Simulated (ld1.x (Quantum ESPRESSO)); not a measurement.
**What the settings do to the RRKJ potential of Bk**

Base potential:

* Element: Bk
* Generator: ld1.x (Quantum ESPRESSO) 7.5
* Type: norm-conserving RRKJ (Kleinman–Bylander form)
* Functional: PBE
* Relativity: fully relativistic
* Frozen core: [Xe] 4f14
* Valence charge: 29
* Reference configuration: 5d10 5f9 6s2 6p6 6d0 7s2 7p0
* Partial waves: 6p (bound): rc 2.80 bohr; 5d (bound): rc 1.15 bohr; 5f (bound): rc 1.50 bohr; 6s (bound): rc 2.10 bohr
* Local potential: the s channel
* Core correction: none

Open shells are filled in proportion to 2j + 1 (rel_dist='average').

Occupied shells without a wave of their own: 7s. They enter only through the test configuration that unscreens the potential.

All-electron outer shells of the reference configuration (PBE, scalar-relativistic, ld1.x):

| shell | level (eV) | outermost node (bohr) | outermost maximum (bohr) |
| --- | --- | --- | --- |
| 5s | -385.70 | 0.34 | 0.58 |
| 5p | -252.34 | 0.37 | 0.64 |
| 5d | -121.38 | 0.39 | 0.71 |
| 6s | -54.46 | 0.70 | 1.21 |
| 6p | -23.74 | 0.80 | 1.47 |
| 7s | -3.94 | 1.59 | 3.32 |
| 5f | -3.58 | 0.39 | 0.89 |
| 6d | -0.90 | 0.96 | 2.43 |
| 7p | -0.89 | 2.08 | 5.14 |

Cutoffs, loose and tight: the cutoffs (Ry, on a coarse ladder) from which the occupation-weighted sum of valence levels, in a spherical-Bessel basis at the reference potential, stays within 10 and 1 mRy of its value at 400 Ry. They do not see the model core or the augmentation charge, which bear on the density cutoff. Test errors are all-electron minus pseudo excitation energies from the reference, over the configurations 5d10 5f9 6s2 6p6 6d0 7s1 7p0; 5d10 5f9 6s2 6p6 6d0 7s0 7p0; 5d10 5f8 6s2 6p6 6d0 7s0 7p0; 5d10 5f8 6s2 6p6 6d1 7s2 7p0; 5d10 5f9 6s2 6p6 6d0 7s0 7p1; 5d10 5f9 6s2 6p6 6d0 7s0 7p2; 5d10 5f9 6s2 6p5 6d0 7s2 7p0. A dash means not determined; rows that change the core or the reference have their own tests.

Cutoffs are not given where the Bessel-basis levels miss the radial ones by over 6 mRy, ghosts where they miss by over 20 mRy; a channel whose overlap is not positive is not tested.

| change | outcome | bound ghosts | largest test error (meV) |
| --- | --- | --- | --- |
| base | generated, misses its reference levels by 1.24 eV | not determined | no test is counted, since the test run did not reproduce the reference configuration |
| wave 6p (bound): rc 2.80 bohr becomes 6p (bound): rc 2.16 bohr | generated, misses its reference levels by 1.24 eV | not determined | no test is counted, since the test run did not reproduce the reference configuration |
| wave 6p (bound): rc 2.80 bohr becomes 6p (bound): rc 2.70 bohr | generated, misses its reference levels by 1.24 eV | not determined | no test is counted, since the test run did not reproduce the reference configuration |
| wave 6p (bound): rc 2.80 bohr becomes 6p (bound): rc 3.06 bohr | generated, misses its reference levels by 1.24 eV | not determined | no test is counted, since the test run did not reproduce the reference configuration |
| wave 6p (bound): rc 2.80 bohr becomes 6p (bound): rc 3.50 bohr | generated, misses its reference levels by 1.24 eV | not determined | no test is counted, since the test run did not reproduce the reference configuration |
| wave 6p (bound): rc 2.80 bohr becomes 6p (bound): rc 3.74 bohr | failed: the pseudo-atom did not reach self-consistency | – | – |
| wave 6p (bound): rc 2.80 bohr becomes 6p (bound): rc 4.22 bohr | failed: the pseudo-atom did not reach self-consistency | – | – |

Task: What comes out with this change to the base: wave 6p (bound): rc 2.80 bohr becomes 6p (bound): rc 1.94 bohr?

Result: outcome: failed: compute_phi: phi has nodes before r_c. Cause: the RRKJ expansion in Bessel functions gave a pseudo-wave with a node inside its radius.

Reading the sweep of the p radius (base included, trends over the rows without a ghost): The generation fails at 1.94, 3.74, 4.22 bohr.

Cost: 8 timed runs behind this (3 unconverged or failed) lasted 0.31 to 30 s of wall time each (median 9.3 s), on one thread (processor not recorded).
